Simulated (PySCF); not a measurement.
From one molecule to another.

First species: C₄H₇F₃S₂Si.
SMILES: `C[C@]1(C(F)(F)F)CS[SiH2]S1`

Second species: C4H11ClF2Si2.
Cartesian coordinates in Å at the GFN2-xTB level; atoms count from 1:
```
atom  x, y, z in Å
C1    -2.282    0.913   -0.396
C2    -2.051   -0.555   -0.747
Si3   -1.092   -1.516    0.582
C4     0.505   -0.553    1.076
F5     1.146   -1.318    2.066
Si6    1.784   -0.195   -0.289
F7     0.986    0.404   -1.558
C8     3.010    1.163    0.257
Cl9    2.096    2.603    0.797
H10   -1.335    1.445   -0.339
H11   -2.895    1.396   -1.155
H12   -2.790    1.008    0.561
H13   -1.522   -0.609   -1.699
H14   -3.016   -1.040   -0.904
H15   -1.875   -1.656    1.815
H16   -0.667   -2.829    0.087
H17    0.226    0.374    1.588
H18    2.478   -1.374   -0.781
H19    3.633    0.858    1.094
H20    3.655    1.492   -0.554
```

Levels: PBE0/pcSseg-1 for HOMO energy, LUMO energy and HOMO–LUMO gap. Geometries: GFN2-xTB. Each structure is a single optimised conformer of the isolated species, non-relativistic unless stated. Electronic properties by PySCF.

Dipoles, sizes and rotational constants follow the conformer. The torsions of the flexible species, by atom-mapped SMILES:
- `[CH3:1][CH2:2][SiH2:3][C@@H:4]([F:5])[Si@@H:6]([F:7])[CH2:8][Cl:9]`: C1–C2–Si3–C4 -50°, C2–Si3–C4–F5 179°, Si3–C4–Si6–F7 48°, C4–Si6–C8–Cl9 -53°

The conformers of `C[C@]1(C(F)(F)F)CS[SiH2]S1` aren't listed.

| property | column X | column Y |
| --- | --- | --- |
| HOMO energy | -7.42 eV | -8.12 eV |
| LUMO energy | -0.74 eV | -0.31 eV |
| HOMO–LUMO gap | 6.68 eV | 7.81 eV |

Problem. Which column belongs to which species?

Solution. Column X is the first species and column Y the second. The first has 17 atoms and 104 electrons, the second 20 and 98.

Problem. How does each property change from the first species to the second?

Solution. HOMO energy -0.70 eV; LUMO energy +0.43 eV; HOMO–LUMO gap +1.13 eV.

Cost: of two timed runs behind this (PBE0/pcSseg-1 NMR shielding; inputs of 17 to 20 atoms), the shorter took 39 s of wall time and the longer 69 s, on one thread of Arm Neoverse V1 or Intel Xeon 6975P-C. The hosts were shared with other jobs.
